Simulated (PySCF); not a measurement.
**Gas-phase XPS of `BCBB(C)C`, computed**

Species: C3H11B3.
Z-matrix (Å and degrees, PBE0-D3(BJ)/def2-SVP geometry), rows numbered from 1:
```
B 
C   1  1.5443
B   2  1.5785  1  105.56
B   3  1.6770  2  123.02  1  -129.43
C   4  1.5758  3  121.85  2   -92.99
C   4  1.5774  3  119.67  2    86.75
H   1  1.2118  2  121.40  3   105.18
H   1  1.2105  2  119.98  3   -71.40
H   2  1.0975  1  117.44  3  -129.10
H   2  1.1121  1  107.69  3   103.99
H   3  1.2184  2  116.88  1    50.52
H   5  1.1021  4  113.71  3   154.78
H   5  1.1088  4  104.38  3   -90.03
H   5  1.1002  4  115.99  3    26.33
H   6  1.1089  4  104.37  3   -94.40
H   6  1.1000  4  116.52  3    22.66
H   6  1.1024  4  113.11  3   150.95
```

Theory: PySCF, delta-SCF UKS SCAN, pcX-2 on the ionised atom, pcseg-1 elsewhere, spin-free X2C. Binding energies are ΔSCF values: E(core-ionised, relaxed orbitals) − E(ground state) at a fixed geometry, referred to the vacuum level.

Problem. List the computed XPS lines with their assignment.

Solution. 
| atom(s) | bonded to | level | binding energy (eV) | above the level's lowest (eV) | count |
| --- | --- | --- | --- | --- | --- |
| C5/C6 | 3 H and B | C 1s | 290.04 | +0.16 | 2 |
| C2 | 2 H and 2 B | C 1s | 289.88 | 0.00 | 1 |
| B3 | C, H and B | B 1s | 195.28 | +0.21 | 1 |
| B4 | 2 C and B | B 1s | 195.07 | 0.00 | 1 |

The 2 B 1s values lie within 0.21 eV of each other; Gaussian lines of 0.5 eV full width would blend them into one maximum.

The 2 C 1s values lie within 0.16 eV of each other; Gaussian lines of 0.5 eV full width would blend them into one maximum.

Problem. Give the binding energy of B 1s of B3 in hartree and in kJ/mol.

Solution. 195.28 eV = 7.1764 Eh = 18842 kJ/mol.

Topologically equivalent atoms share the value of their first member; where this conformer doesn't relate them by symmetry, their own values could differ. The list is incomplete; no value stands for B 1s of B1 (hole states with ⟨S²⟩ of 1 or more are left out). Isolated species at its PBE0-D3(BJ)/def2-SVP geometry (one conformer only).

Time and hardware: the PySCF run behind this (17 atoms in its input) took 46 s of wall time on one thread of Arm Neoverse V2, with a peak memory of 0.67 GiB. The host was shared, so the time is rough.
